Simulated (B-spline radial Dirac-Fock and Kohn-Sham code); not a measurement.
# Core and valence levels of No²⁺

System: the No²⁺ ion, configuration [Rn] 5f14, inside a Watson sphere of charge -2 and radius 2.4 Å (a model of the Madelung potential; inside it an electron's potential energy is raised by 12.0 eV); nuclear rms radius 5.8989 fm (A = 259).

Calculated with a B-spline atomic structure program, using multi-electron Dirac-Fock with separately optimised hole states, Breit and Lamb-shift corrections added in first order. No correlation. Energies are counted from the vacuum level.

All terms are in eV, carry their sign (relaxation lowers the binding energy) and add up to the binding energy; ⟨r⟩ is the mean radius of the orbital in the initial state.

```
  subshell  −ε (Koopmans)  relaxation    Breit  self-energy  vacuum polarisation  binding energy  ⟨r⟩ (bohr)
    K (1s)       150391.6     -118.04  -693.39      -527.37               155.26        149208.1       0.012
   L1 (2s)        29467.9      -71.63   -91.23       -93.13                27.01         29238.9       0.048
L2 (2p1/2)        28502.9      -78.34  -151.48       -13.68                 4.69         28264.1       0.038
L3 (2p3/2)        22010.9      -69.79   -73.31        -8.71                -0.74         21858.3       0.050
   M1 (3s)         7768.9      -42.55   -18.95       -21.90                 6.44          7692.0       0.125
M2 (3p1/2)         7325.3      -44.47   -31.71        -3.85                 1.25          7246.6       0.117
M3 (3p3/2)         5776.5      -39.72   -14.36        -2.45                -0.23          5719.8       0.138
M4 (3d3/2)         5094.8      -43.88   -13.47         1.20                -0.26          5038.4       0.118
M5 (3d5/2)         4803.9      -42.41    -8.97         0.50                -0.24          4752.8       0.124
   N1 (4s)         2142.0      -22.07    -4.68        -6.08                 1.80          2111.0       0.270
N2 (4p1/2)         1933.9      -22.39    -7.93        -0.98                 0.34          1902.9       0.267
N3 (4p3/2)         1505.0      -19.83    -3.06        -0.61                -0.08          1481.4       0.305
N4 (4d3/2)         1179.2      -20.36    -2.50         0.35                -0.08          1156.6       0.298
N5 (4d5/2)         1103.5      -19.66    -1.37         0.17                -0.07          1082.6       0.309
N6 (4f5/2)          674.4      -20.92    -0.33         0.34                -0.06           653.5       0.291
N7 (4f7/2)          653.4      -20.53     0.18         0.26                -0.06           633.2       0.297
   O1 (5s)          514.3      -10.27    -1.16        -1.65                 0.49           501.8       0.550
O2 (5p1/2)          425.6       -9.91    -1.91        -0.24                 0.09           413.6       0.566
O3 (5p3/2)          313.9       -8.20    -0.61        -0.14                -0.02           304.9       0.646
O4 (5d3/2)          182.5       -7.22    -0.38         0.09                -0.02           175.0       0.706
O5 (5d5/2)          165.6       -6.69    -0.13         0.05                -0.02           158.8       0.734
O6 (5f5/2)          18.09       -4.06     0.07         0.05                -0.01           14.14       1.012
O7 (5f7/2)          15.45       -3.74     0.13         0.04                -0.01           11.88       1.052
   P1 (6s)          78.63       -2.10    -0.22        -0.34                 0.10           76.08       1.228
P2 (6p1/2)          49.64       -1.75    -0.31        -0.04                 0.02           47.55       1.351
P3 (6p3/2)          31.06       -0.99    -0.07        -0.01                -0.01           29.98       1.631
```

For the deepest level, K (1s), the Breit terms make up -0.465 % of the binding energy, QED -0.249 % and orbital relaxation -0.079 %.

Spin-orbit splittings: 2p 6405.8 eV, 3p 1526.8 eV, 3d 285.6 eV, 4p 421.5 eV, 4d 73.98 eV, 4f 20.22 eV, 5p 108.7 eV, 5d 16.24 eV.
